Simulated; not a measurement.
Reactions of GeH6N2 (`[NH2][GeH2][NH2]`).

Calculated with an electronic-structure code (gas phase, PBE0-D4/def2-TZVP geometries, no zero-point term in ΔE). CCSD(T)/CBS is the MP2 limit (def2-TZVPP, def2-QZVPP) plus CCSD(T) − MP2 in def2-TZVPP, frozen cores. This one scheme is used for every species, atoms too. No spin–orbit coupling; open shells (•) take unrestricted orbitals. Spin–orbit coupling would lower the free atoms: clearly for Ge. Bonds to Ge are less sure, by a few kJ/mol each and by 10 to 20 or more in all where they break to atoms, as the def2 sets lack core-valence functions. Scalar relativity is left out up to krypton. Each species was taken in one conformer, which may not be the lowest.

(1) Order these by ΔE at CCSD(T)/CBS, lowest first. (Estimate.)
A. `[NH2][GeH2][NH2]` → Ge• + 6 H• + 2 N•
B. `[NH2][GeH2][NH2]` → H₂ + `[NH2][Ge][NH2]`
C. `[NH2][GeH2][NH2]` + `C=N` → `C=[N][GeH2][NH2]` + NH₃
D. `[NH2][GeH2][NH2]` → `[GeH2]` + `NN`
E. `[NH2][GeH2][NH2]` + `[SiH3]`• → `[NH][GeH2][NH2]`• + SiH₄
F. `[NH2][GeH2][NH2]` + `N[SiH](N)F` → `[NH2][GeH2][NH][SiH](N)F` + NH₃
G. `[NH2][GeH2][NH2]` + `N[SiH2]S` → `N[SiH2][S][GeH2][NH2]` + NH₃

Largest T1 diagnostic: 0.015, for `[SiH3]`•.

## Answers

(1) G (-14.1 kcal/mol), F (-4.9 kcal/mol), C (+0.1 kcal/mol), B (+11.9 kcal/mol), E (+20.6 kcal/mol), D (+86.5 kcal/mol), A (+669.4 kcal/mol).

Wall-clock times of runs on species here (2 to 14 atoms): PBE0-D4/def2-TZVPP single point (15 runs), 0.05 to 3.2 s each on 2 to 4 threads, plus one NVIDIA H100 GPU for 2 of the runs; PBE0-D4/def2-TZVP vibrational analysis (12 runs), 0.15 s to 1.8 min each on 2 to 4 threads. They ran on AMD EPYC 7R13 or Arm Neoverse V1 (where recorded). Some hosts and some GPUs were shared, and the program was a development build.
